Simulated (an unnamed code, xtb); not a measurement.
One start, two levels: Ga3O2, start arrangement: trapezoid, atoms in the order Ga-O-Ga-Ga-O.

```xyz
5

Ga     0.7799    -1.6190     1.1886
O     -0.9550    -0.5655     0.9653
Ga     0.6725    -0.1220    -0.1855
Ga    -1.0624     0.9316    -0.4089
O      0.5651     1.3750    -1.5596
```
Charge 0, spin multiplicity 2.

With GFN2-xTB as run in xtb the first stationary point (minimum) lies 160.2 kcal/mol below the start; the atoms rearrange to a network that is planar, 5 bonds (1 Ga with 1 neighbour, 2 Ga with 2 neighbours, 1 O with 2 neighbours, 1 O with 3 neighbours); point group C2v.

What does PBE-D3(BJ)/def2-TZVP, unrestricted (unnamed code) give from the same start?

The same connectivity: the first stationary point (minimum) lies 128.1 kcal/mol below the start; the atoms rearrange to a network that is planar, 5 bonds (1 Ga with 1 neighbour, 2 Ga with 2 neighbours, 1 O with 2 neighbours, 1 O with 3 neighbours); point group C2v.
Bond lengths (Å): Ga1–O2 1.869, O2–Ga3 2.045, O2–Ga4 2.045, Ga3–O5 1.854, Ga4–O5 1.854; angles (°): Ga1–O2–Ga3 136.3, Ga1–O2–Ga4 136.2, Ga3–O2–Ga4 87.5, O2–Ga3–O5 86.6, O2–Ga4–O5 86.6, Ga3–O5–Ga4 99.4. The multiplicity was held at 2; other spin states were not compared, and one may lie lower.
GFN2-xTB: This xTB method has no spin polarisation; the multiplicity only sets the occupations.
PBE-D3(BJ): <S²> = 0.75. Bonds are judged by distance (1.2 times the sum of covalent radii, 1.32 for bridging hydrogen, 1.5 where pieces are held stiffly; atoms across a flat four-ring of two O, N, S or halogen bridges, and doubly bridged s-block atoms, are not joined).
